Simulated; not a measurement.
`OC(F)O[SiH2]F` + `N[Si](F)(Cl)Cl` → `F[SiH2]N[Si](F)(Cl)Cl` + `OC(O)F`  (ligand exchange at the Si–O bond)

Calculated with an electronic-structure code (gas phase, PBE0-D4/def2-TZVP geometries, no zero-point term in ΔE). CCSD(T)/CBS is the MP2 limit (def2-TZVPP, def2-QZVPP) plus CCSD(T) − MP2 in def2-TZVPP, frozen cores. DFT in def2-TZVPP. B3LYP here is the variant with VWN-RPA as its local correlation; programs differ in this. Each species was taken in one conformer, which may not be the lowest.

`OC(F)O[SiH2]F`:

Cartesian coordinates in Å:
```
O -1.315 1.193 1.464
C -0.550 0.181 0.996
F -1.334 -0.912 0.677
O 0.122 0.561 -0.144
Si 0.957 -0.403 -1.181
F 2.097 -1.171 -0.374
H -1.788 1.584 0.720
H 0.128 -0.135 1.792
H 0.098 -1.423 -1.810
H 1.585 0.524 -2.140
```

`N[Si](F)(Cl)Cl`:

```xyz
7

N    -0.985   -0.016   -0.468
Si    0.533    0.045    0.242
F     1.258    1.450    0.141
Cl    0.361   -0.341    2.225
Cl    1.759   -1.273   -0.689
H    -1.813    0.304    0.003
H    -1.113   -0.170   -1.453
```

`F[SiH2]N[Si](F)(Cl)Cl`:

Cartesian coordinates in Å:
```
F 1.420 -0.545 2.127
Si 0.681 -1.174 0.860
N -0.539 -0.119 0.257
Si -0.418 1.098 -0.915
F 1.120 1.352 -1.171
Cl -1.249 0.581 -2.690
Cl -1.289 2.816 -0.291
H 0.026 -2.416 1.322
H 1.696 -1.382 -0.189
H -1.449 -0.210 0.690
```

`OC(O)F`:

Cartesian coordinates in Å:
```
O -0.398 0.816 0.779
C -0.306 -0.199 -0.152
O 0.984 -0.555 -0.435
F -0.921 0.295 -1.258
H 0.009 0.507 1.594
H -0.829 -1.112 0.151
H 1.461 0.248 -0.680
```

```json
{"level": "PBE-D4", "ΔE (kcal/mol)": "7.9", "difference from CCSD(T)/CBS": "-0.9"}
{"level": "r2SCAN-D4", "ΔE (kcal/mol)": "9.2", "difference from CCSD(T)/CBS": "0.4"}
{"level": "PBE0-D4", "ΔE (kcal/mol)": "8.0", "difference from CCSD(T)/CBS": "-0.8"}
{"level": "B3LYP-D4", "ΔE (kcal/mol)": "9.2", "difference from CCSD(T)/CBS": "0.4"}
{"level": "ωB97X-V", "ΔE (kcal/mol)": "9.4", "difference from CCSD(T)/CBS": "0.6"}
{"level": "ωB97M-V", "ΔE (kcal/mol)": "9.2", "difference from CCSD(T)/CBS": "0.4"}
{"level": "B2PLYP", "ΔE (kcal/mol)": "9.8", "difference from CCSD(T)/CBS": "1.0"}
{"level": "PBE", "ΔE (kcal/mol)": "8.4", "difference from CCSD(T)/CBS": "-0.4"}
{"level": "r2SCAN", "ΔE (kcal/mol)": "9.4", "difference from CCSD(T)/CBS": "0.6"}
{"level": "PBE0", "ΔE (kcal/mol)": "8.6", "difference from CCSD(T)/CBS": "-0.2"}
{"level": "B3LYP", "ΔE (kcal/mol)": "10.2", "difference from CCSD(T)/CBS": "1.4"}
{"level": "HF/def2-TZVPP", "ΔE (kcal/mol)": "11.0", "difference from CCSD(T)/CBS": "2.2"}
{"level": "MP2/def2-TZVPP", "ΔE (kcal/mol)": "8.7", "difference from CCSD(T)/CBS": "-0.1"}
{"level": "SCS-MP2/def2-TZVPP", "ΔE (kcal/mol)": "9.0", "difference from CCSD(T)/CBS": "0.2"}
{"level": "CCSD/def2-TZVPP", "ΔE (kcal/mol)": "8.9", "difference from CCSD(T)/CBS": "0.1"}
{"level": "CCSD(T)/def2-TZVPP", "ΔE (kcal/mol)": "8.5", "difference from CCSD(T)/CBS": "-0.3"}
{"level": "HF/def2-QZVPP", "ΔE (kcal/mol)": "11.1", "difference from CCSD(T)/CBS": "2.3"}
{"level": "MP2/def2-QZVPP", "ΔE (kcal/mol)": "8.8", "difference from CCSD(T)/CBS": "0.0"}
{"level": "SCS-MP2/def2-QZVPP", "ΔE (kcal/mol)": "9.2", "difference from CCSD(T)/CBS": "0.4"}
{"level": "HF/CBS(def2)", "ΔE (kcal/mol)": "11.1", "difference from CCSD(T)/CBS": "2.3"}
{"level": "MP2/CBS(def2)", "ΔE (kcal/mol)": "8.9", "difference from CCSD(T)/CBS": "0.1"}
{"level": "CCSD/CBS(def2)", "ΔE (kcal/mol)": "9.1", "difference from CCSD(T)/CBS": "0.3"}
{"level": "CCSD(T)/CBS", "ΔE (kcal/mol)": "8.8", "difference from CCSD(T)/CBS": "0"}
```

Largest T1 diagnostic among the species: 0.012.

In def2-TZVPP, CCSD(T) changes the Hartree–Fock value by −2.4 kcal/mol (the triples alone add −0.3 kcal/mol) and MP2 changes it by −2.3 kcal/mol. The D4 term adds −0.9 kcal/mol with B3LYP and −0.6 kcal/mol with PBE0; it sums over pairs of atoms, weighted by their polarisabilities, and B3LYP, whose exchange is more repulsive, gets the larger term.

CCSD(T)/CBS has its own doubt, a few kJ/mol and more with outer-core shells, so smaller differences from it don't rank the levels.

Wall times of runs on species here (7 to 10 atoms): PBE-D4/def2-TZVPP single point (4 runs), 1.1 to 8.5 s each on 2 to 4 threads; B3LYP-D4/def2-TZVPP single point (4 runs), 2 to 19 s each on 2 to 4 threads; wB97X-V/def2-TZVPP single point (4 runs), 3 to 25 s each on 2 to 4 threads; wB97M-V/def2-TZVPP single point (4 runs), 4.2 to 37 s each on 2 to 4 threads; CCSD(T)/def2-TZVPP single point (4 runs), 6.5 s to 2.6 min each on 2 to 4 threads, plus one NVIDIA H100 GPU for one of the runs; PBE0-D4/def2-TZVP vibrational analysis (3 runs), 47 to 76 s each on 2 to 4 threads, plus one NVIDIA H100 GPU for one of the runs. They ran on Arm Neoverse V1 or Intel Xeon Platinum 8488C (where recorded). Some hosts and some GPUs were shared with other jobs. The program was a development build.
